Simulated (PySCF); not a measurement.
How methods differ on the ionisation energy of Ds⁸⁴⁺

Ds⁸⁴⁺ [Ar] 3d8 (3F) → Ds⁸⁵⁺ [Ar] 3d7 (4F), as a difference of total energies. Calculation: PySCF 2.14, in an uncontracted even-tempered set (16 s from 32 bohr⁻², ratio 2.5; 10 p from 42 bohr⁻², ratio 2.5; 7 d from 42 bohr⁻², ratio 2.5; 4 f from 160 bohr⁻², ratio 2.7; 3 g from 240 bohr⁻², ratio 2.7); the non-relativistic Hamiltonian (point nucleus). Correlated levels: outer shells: [Ne] frozen; virtual orbitals above 40 to 60 times the deepest correlated orbital energy dropped. The calculations carry no spin-orbit coupling.

```
                method  ionisation energy (eV)
                   UHF                 12162.0
                   LDA                 12159.7
                   PBE                 12160.3
                  PBE0                 12161.4
                r2SCAN                 12163.7
                   M06                 12164.5
                 B3LYP                 12161.5
    MP2 (outer shells)                 12163.3
SCS-MP2 (outer shells)                 12163.4
```

Spin-orbit coupling is strong in these open shells (close to jj coupling). The scalar numbers leave it out and a first-order estimate fails, so it can dominate the gap to the real levels.

All relativistic terms are absent from these numbers, so their closeness to the reference says little about the methods.

For comparison: 12140 ± 200 eV (theoretical estimate listed by NIST; NIST Atomic Spectra Database, ionization energies).
